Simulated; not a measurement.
Species: Pb1.5+. Configuration: [Hg] 6p(up 0.5, down 0) (fractional occupations, a model configuration). Method: scalar-relativistic Kohn-Sham, PBEsol, spin-polarised, spherical densities, finite nucleus; Fermi nuclear charge, rms radius 5.5012 fm; computed with a radial shooting solver on a logarithmic mesh with Libxc functionals.

Normalised radial functions P(r) = r R(r), r in bohr:

| r | 6s up |
|---|---|
| 0.0006134 | 0.0240 |
| 0.0008313 | 0.0300 |
| 0.001127 | 0.0372 |
| 0.001539 | 0.0458 |
| 0.002086 | 0.0553 |
| 0.002827 | 0.0654 |
| 0.003831 | 0.0749 |
| 0.005193 | 0.0819 |
| 0.007094 | 0.0832 |
| 0.009614 | 0.0745 |
| 0.01303 | 0.0510 |
| 0.01766 | 0.0096 |
| 0.02393 | -0.0468 |
| 0.03244 | -0.1031 |
| 0.04431 | -0.1284 |
| 0.06005 | -0.0840 |
| 0.08139 | 0.0352 |
| 0.1103 | 0.1602 |
| 0.1495 | 0.1571 |
| 0.2042 | -0.0419 |
| 0.2768 | -0.2449 |
| 0.3751 | -0.1630 |
| 0.5084 | 0.1899 |
| 0.689 | 0.3965 |
| 0.9413 | 0.1227 |
| 1.276 | -0.4127 |
| 1.729 | -0.7594 |
| 2.343 | -0.7169 |
| 3.176 | -0.4271 |
| 4.338 | -0.1521 |
| 5.88 | -0.0311 |
| 7.968 | -0.0030 |

6s up: eigenvalue -23.486 eV, 5 radial nodes at r = 0.0187, 0.0753, 0.194, 0.437, 1.01 bohr, <r> = 2.21 bohr, 90 % of the charge inside 3.20 bohr.

Time and hardware: the run behind this took 0.44 s of wall time on one thread (processor not recorded).
